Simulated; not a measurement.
A nudged elastic band was laid between two geometries of CH5FGe (8 atoms, charge 0, multiplicity 1).

Method: RKS PBE-D4/def2-SVP.

| Property | Result |
| --- | --- |
| movable images | 7 |
| climbing image | yes |
| spring | 5.0 eV/Å² |
| optimiser | quadratic models (default) |
| start path | through a guess of the saddle point |
| force threshold | 0.05 eV/Å |
| iteration limit | 60 |
| end points | relaxed |

First end point:

```xyz
8
Properties=species:S:1:pos:R:3
Ge 0.216 0.031 0.048
F -0.020 -0.080 1.795
H 1.745 0.197 -0.168
C -0.804 1.575 -0.575
H -1.882 1.430 -0.368
H -0.458 2.492 -0.059
H -0.663 1.705 -1.666
H -0.305 -1.309 -0.540
```

Last end point:

```xyz
8
Properties=species:S:1:pos:R:3
Ge 0.041 -0.219 -0.697
F 1.331 0.265 1.251
H 1.971 -0.097 0.648
C -0.943 1.530 -0.714
H -1.885 1.392 -1.289
H -1.235 1.827 0.314
H -0.358 2.342 -1.185
H -1.092 -0.999 0.139
```

(1) Which bonds break or form, and what moves?

(2) Give the energies along the band, and the barrier.

(3) What is the geometry of the highest image?

## Answers

(1) Bonds broken: Ge1–F2, Ge1–H3. Bonds formed: F2–H3. CH5FGe becomes CH4Ge + FH.

(2) It converged. The highest image is number 5 of 0 to 8, 2.35 eV above the first end and 0.36 eV above the last; the last end lies 1.99 eV above the first. Neighbouring images differ by up to 1.8 eV, so the band resolves the path poorly. A vibrational analysis at the climbing image gives one clearly imaginary mode, 1027i cm⁻¹: a first-order saddle point. The orbitals stay closed-shell, which can raise the energy where a bond breaks towards radicals; this wasn't checked here.

```
image  path coordinate (Å)  energy (eV)  Ge1–F2 (Å)  Ge1–H3 (Å)  F2–H3 (Å)
    0                 0.00         0.00        1.77        1.55       2.65
    1                 0.81         0.02        1.77        1.55       2.65
    2                 1.62         0.03        1.77        1.55       2.65
    3                 2.44         0.04        1.77        1.56       2.72
    4                 3.24         0.54        1.79        1.53       2.14
    5                 4.05         2.35        2.08        1.66       1.27
    6                 4.34         2.10        2.25        1.90       1.01
    7                 4.64         2.00        2.38        2.21       0.96
    8                 4.94         1.99        2.39        2.36       0.95
```

(3) 
```xyz
8
Properties=species:S:1:pos:R:3:forces:R:3
Ge 0.098 -0.131 -0.368 0.00 0.00 0.00
F 1.254 0.324 1.303 0.00 0.00 0.00
H 1.657 -0.159 0.205 0.00 0.00 0.00
C -0.895 1.544 -0.687 0.00 -0.01 0.01
H -1.717 1.359 -1.409 0.00 0.00 0.00
H -1.347 1.875 0.271 0.00 0.00 0.00
H -0.235 2.339 -1.079 0.00 0.00 0.00
H -0.985 -1.110 0.229 0.00 0.00 0.00
```

Run time: 2 min on 2 threads of Arm Neoverse V2 (shared host), peak memory 0.12 GiB.
